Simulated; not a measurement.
All-electron atom: the plutonium ion Pu+ in [Rn] 5f5 7p2 (not the ground configuration). Calculated with a radial shooting solver on a logarithmic mesh with Libxc functionals: scalar-relativistic Kohn-Sham, PBEsol, spin-polarised, spherical densities, finite nucleus; open shells are filled with parallel spins first (spin-orbit coupling, left out, can overturn this in heavy ions); Fermi nuclear charge, rms radius 5.8948 fm.

Local quantities along the radius. ELF = 1/(1 + alpha^2) is the electron localisation function; alpha = (tau - tau_W)/tau_unif compares the Pauli kinetic energy density with that of the uniform gas (summed over spins). tau is taken from the large components.

```
   r/bohr * ELF (the largest magnitude, 0.999, reaches the edge; | marks zero)
 0.001648 |                                                      *
 0.002288 |                                                      *
  0.00315 |                                                      *
 0.004338 |                                                      *
 0.006022 |                                                     *
 0.008294 |                                                  *
  0.01151 |                                      *
  0.01586 |                    *
  0.02183 |                    *
  0.03031 |                                  *
  0.04174 |                                        *
  0.05794 |                          *
   0.0798 |                    *
   0.1099 |                                    *
   0.1525 |                              *
   0.2101 |                  *
   0.2893 |                                     *
   0.4016 |                            *
   0.5531 |                   *
   0.7678 |                                  *
    1.057 |                      *
    1.456 |                             *
    2.021 |                            *
    2.784 |   *
    3.833 |                   *
    5.321 |                                   *
    7.328 |             *
    10.17 *
```

On this mesh the ELF has minima near r = 0.019, 0.068, 0.21, 0.47, 1.1, 2.8 bohr, which separate the shells, and maxima near 0.042 (0.74), 0.13 (0.70), 0.29 (0.70), 0.77 (0.64), 1.7 (0.60), 5.3 (0.65).

Cost: the calculation behind this took 0.43 s of wall time on one thread (processor not recorded).
